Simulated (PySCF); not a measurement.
Species: (Me2Al-mu-SeMe)2, C6H18Al2Se2.
Geometry (PBE0-D3(BJ)/def2-SVP, Å), atoms numbered from 1 in this order:
```xyz
28
C6H18Al2Se2 angstrom
Al     0.7003   -0.4444    1.5285
C      0.9905    1.1334    2.6613
C      1.1244   -2.2867    2.0457
Se    -1.6739   -0.4864    0.7140
C     -2.1345    1.4197    0.6979
Al    -0.4999   -0.7512   -1.4896
C     -0.4192   -2.6798   -1.8278
C     -1.1780    0.5839   -2.7607
Se     1.7806   -0.0630   -0.7053
C      1.5754    1.8832   -0.8048
H      2.0509    1.1817    2.9639
H      0.3947    1.0640    3.5872
H      0.7494    2.0976    2.1862
H      0.5658   -2.5765    2.9517
H      0.8794   -3.0226    1.2628
H      2.1983   -2.3956    2.2727
H     -1.3668    2.0013    1.2215
H     -2.2398    1.7650   -0.3374
H     -3.0929    1.5257    1.2207
H     -1.4186   -3.0724   -2.0809
H     -0.0492   -3.2588   -0.9659
H      0.2458   -2.9002   -2.6798
H     -2.2575    0.4442   -2.9408
H     -1.0272    1.6304   -2.4512
H     -0.6717    0.4610   -3.7338
H      0.5612    2.1880   -0.5212
H      2.3035    2.3404   -0.1240
H      1.7791    2.1951   -1.8363
```

NICS = −σ at a ghost point: NICS(0) at the centroid of the ring atoms, NICS(1) 1 Å to either side along the normal of their mean plane, zz for the tensor component along that normal. Level: GIAO B3LYP/pcSseg-1 (pcSseg-2 on Al) (PySCF, non-relativistic, gas phase) on the PBE0-D3(BJ)/def2-SVP geometry, one conformer. Spin–orbit coupling is left out although an atom past zinc is present.

Ring bond lengths (Å): Al1–Se4 2.510, Se4–Al6 2.511, Al6–Se9 2.508, Se9–Al1 2.510.

What do the NICS probes read (ppm)?

```tsv
ring	type	NICS(0)	NICS(1), two faces	NICS(1)zz, two faces	rms pucker (Å)	centre to ring atoms, mean (Å)
Al1–Se4–Al6–Se9	4-membered ring with 2 Al and 2 Se	-3.9	-1.6 / -1.9	5.9 / 0.3	0.16	1.76
```

What do they say, and how far can they be read as aromaticity?

- Al1–Se4–Al6–Se9: mean NICS(1)zz 3.1 ppm, deshielded. Al1, Al6 have four or more neighbours, and the NICS criterion for π rings isn't applied. The two faces differ by 5.6 ppm, so no symmetry operation interchanges them.

What field does 9.4 T along the ring normal induce along that normal at the second NICS(1) probe listed for ring Al1–Se4–Al6–Se9, 1 Å off the ring?

NICSzz × B0 = 0.3 ppm × 9.4 T = 3 μT, along the applied field.

List the ring angles.

- Al1–Se4–Al6–Se9: Al1 96.9°, Se4 81.0°, Al6 97.0°, Se9 81.1°; sum 356.1° against 360° for a flat convex ring.

How shielded are the nuclei of the rings and their hydrogens (means over atoms taken as equivalent)?

| atoms | environment | σ isotropic (ppm) |
| --- | --- | --- |
| Al1 (×2) | aluminium bonded to 2 C and 2 Se | 371.6 |
| Se4 (×2) | selenium bonded to 2 Al and C | 1975.0 |

How do the values depend on the level or the medium?

```tsv
level	NICS(0), Al1–Se4–Al6–Se9	mean NICS(1)zz, Al1–Se4–Al6–Se9
B3LYP/pcSseg-1 (pcSseg-2 on Al), gas	-3.9	3.1
PBE/pcSseg-1 (pcSseg-2 on Al), gas	-4.2	3.1
PBE0/pcSseg-1 (pcSseg-2 on Al), gas	-4.2	3.0
```

The geometry is the same throughout.

On an Intel Xeon 6975P-C with 2 threads, shared host with 192 logical CPUs at a one-minute load of 79, this took 75 s wall, 2.7 min CPU and 3.0 GiB of memory at its peak. This is the whole shielding run at B3LYP/pcSseg-1 (pcSseg-2 on Al), SCF included.
